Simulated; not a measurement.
`N[SiH](Cl)[AlH][OH]` + `C=[CH][InH2]` → `C=[CH][AlH][OH]` + `N[SiH](Cl)[InH2]`  (redistribution)

Calculated with an electronic-structure code (gas phase, PBE0-D4/def2-TZVP geometries, no zero-point term in ΔE). CCSD(T)/CBS is the MP2 limit (def2-TZVPP, def2-QZVPP) plus CCSD(T) − MP2 in def2-TZVPP, frozen cores. DFT in def2-TZVPP. B3LYP here is the variant with VWN-RPA as its local correlation; programs differ in this. def2 core potentials past Kr. For In outer-core shells are correlated without core-valence functions, which leaves a few kJ/mol of doubt a bond. One conformer a species, not always the lowest.

| level | ΔE (kcal/mol) |
| --- | --- |
| PBE-QIDH | -11.2 |
| B3LYP | -11.7 |

Question: What does CCSD(T)/CBS give? (Best estimate.)

Answer: Computed: -11.0 kcal/mol. The listed levels differ from it by -0.2, -0.7 kcal/mol.

Largest T1 diagnostic among the species: 0.013.

Leaving LDA and LC-ωPBE aside and taking each functional with its dispersion term where it has one, the values, not all of them listed here, spread over 2.0 kcal/mol, from B97M-V to revPBE-D4. In def2-TZVPP, CCSD(T) changes the Hartree–Fock value by +1.4 kcal/mol (the triples alone add +0.3 kcal/mol) and MP2 changes it by +0.7 kcal/mol.

CCSD(T)/CBS has its own doubt, a few kJ/mol and more with outer-core shells, so smaller differences from it don't rank the levels.

Wall-clock times of runs on species here (8 to 10 atoms): revPBE-D4/def2-TZVPP single point (4 runs), 1.1 to 8.5 s each; PBE0-D4/def2-TZVP vibrational analysis (4 runs), 51 s to 6.6 min each. They ran on 2 to 4 threads of various AMD EPYC, Arm Neoverse and Intel Xeon processors. The hosts were shared, and the program was a development build.
